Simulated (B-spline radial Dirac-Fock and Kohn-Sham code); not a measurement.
X-ray scattering factor of No⁵⁵⁺

System: the No⁵⁵⁺ ion, configuration 1s2 2s2 2p6 3s2 3p6 3d10 4s2 4p6 4d10 4f1.

Input file task.json (cfg lists n, l and occupation; rrms is the nuclear radius in fm):

```json
{"items": [{
  "Z": 102,
  "q": 55,
  "cfg": [[1, 0, 2], [2, 0, 2], [2, 1, 6], [3, 0, 2], [3, 1, 6], [3, 2, 10], [4, 0, 2], [4, 1, 6], [4, 2, 10], [4, 3, 1]],
  "A": 259,
  "rrms": 5.8989,
  "do": ["scatter"],
  "s": [0.0, 0.08, 0.1, 0.12, 0.14, 0.17, 0.2, 0.24, 0.28, 0.34, 0.4, 0.48, 0.57, 0.69, 0.82, 0.98, 1.17, 1.39, 1.66, 1.99, 2.37, 2.83, 3.38],
  "pz": [0, 0.1, 0.2, 0.3, 0.4, 0.5, 0.6, 0.8, 1.0, 1.2, 1.4, 1.6, 1.8, 2.0, 2.5, 3.0, 4.0, 5.0, 7.0, 10.0, 15.0, 20.0, 30.0, 40.0, 60.0, 100.0],
  "hv_scatter": [5000, 8047.8, 10000, 20000, 30000, 50000, 100000, 1000000]
}]}
```

Command: `python xray_run.py task.json out`

Calculated with a radial atomic solver, using configuration-average Dirac-Fock orbitals. f₀ is the Fourier transform of the spherical electron density, S the Waller-Hartree incoherent function, and s = sin θ/λ. The electron scattering factor follows from the Mott-Bethe formula f_e = 0.023934 Å⁻¹·(Z − f₀)/s².

```
s (Å⁻¹)      f₀       S  f_e (Å)
      0  47.000   0.000        –
   0.08  46.909   0.074  206.025
    0.1  46.857   0.115  131.979
   0.12  46.795   0.166   91.756
   0.14  46.721   0.225   67.503
   0.17  46.589   0.330   45.889
    0.2  46.433   0.456   33.249
   0.24  46.187   0.652   23.192
   0.28  45.898   0.880   17.127
   0.34  45.390   1.280   11.721
    0.4  44.794   1.743    8.557
   0.48  43.874   2.447    6.038
   0.57  42.686   3.338    4.369
   0.69  40.890   4.647    3.072
   0.82  38.738   6.163    2.252
   0.98  35.913   8.081    1.647
   1.17  32.491  10.329    1.215
   1.39  28.695  12.804    0.908
   1.66  24.592  15.619    0.672
   1.99  20.654  18.762    0.492
   2.37  17.501  22.015    0.360
   2.83  15.029  25.375    0.260
   3.38  12.925  28.540    0.187
```

f₀ starts at the number of electrons, 47, and has fallen to half at s ≈ 1.75 Å⁻¹. The sum of ⟨r²⟩ over the electrons is 1.942 bohr². For an ion f_e diverges as s goes to zero, because of the net charge.
